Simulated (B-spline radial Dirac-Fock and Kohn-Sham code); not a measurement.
**Core-hole lifetimes of V⁵⁺**

System: V⁵⁺ in the configuration 1s2 2s2 2p6 3s2 3p6, inside a Watson sphere of charge -5 and radius 1.8 Å (a model of the Madelung potential; inside it an electron's potential energy is raised by 40.0 eV).

The computed values come from a radial B-spline solver: independent-particle radiative and Coulomb Auger rates from relativistic LDA hole-state orbitals, with Dirac-Fock energies.

Partial widths are in eV. Coster-Kronig decay leaves a hole in the same principal shell; its rates are the weakest part of the model, often 1.5 to 2.5 times too large and more for N holes. Holes without an open Auger channel, or with an unreliable SCF state, are not listed.

| hole | radiative | Auger | Coster-Kronig | total | fluorescence yield | lifetime (fs) |
| --- | --- | --- | --- | --- | --- | --- |
| K (1s) | 0.243 | 0.730 | 0 | 0.973 | 0.250 | 0.676 |
| L1 (2s) | 0.00185 | 0.216 | 0 | 0.217 | 0.00852 | 3.03 |
| L2 (2p1/2) | 0.000107 | 0.284 | 0 | 0.284 | ? | ? |
| L3 (2p3/2) | 0.000111 | 0.286 | 0 | 0.286 | 0.000386 | 2.30 |

Problem. What are the fluorescence yield and the lifetime of the L2 (2p1/2) hole?

Solution. The yield is the radiative width over the total, 0.000375, and the lifetime is ħ/Γ = 2.32 fs.
